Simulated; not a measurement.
Reactions of C4H9Cl (`CC(C)(C)Cl`).

Program: an electronic-structure code. Geometries: PBE0-D4/def2-TZVP. ΔE: electronic, gas phase. CBS: MP2 limit from def2 TZ/QZ plus the TZ coupled-cluster correction, frozen cores. This one scheme is used for every species, atoms too. DFT in def2-TZVPP. Open shells (•) are unrestricted, without spin–orbit coupling. Spin–orbit coupling would lower the free atoms: a little for Cl. One conformer a species, not always the lowest.

```
                                                    reaction  CCSD(T)/CBS(def2) (eV)
                            `CC(C)(C)Cl` → `C[C](C)C`• + Cl•                    3.87
`CC(C)(C)Cl` + `[OH][AlH][Cl]` → `C[O][AlH][Cl]` + `CC(C)Cl`                       ?
                                   `CC(C)(C)Cl` → `CC(C)CCl`                    0.19
     `CC(C)(C)Cl` + `C=N[SiH2]N` → `C=N[SiH2]NC` + `CC(C)Cl`                    0.56
```

Question: Fill in the missing values. (An estimate is asked.)

Answer: The calculation gave: `CC(C)(C)Cl` + `[OH][AlH][Cl]` → `C[O][AlH][Cl]` + `CC(C)Cl`: +0.77 eV.

Largest T1 diagnostic: 0.012, for `C=N[SiH2]N`.

Wall-clock times of runs on species here (5 to 14 atoms): PBE0-D4/def2-TZVPP single point (8 runs), 0.9 to 4.6 s each; CCSD(T)/def2-TZVPP single point (8 runs), 5.5 s to 11 min each. They ran on 2 to 4 threads of various Arm Neoverse and Intel Xeon processors (where recorded). Some hosts were shared, and the program was a development build.
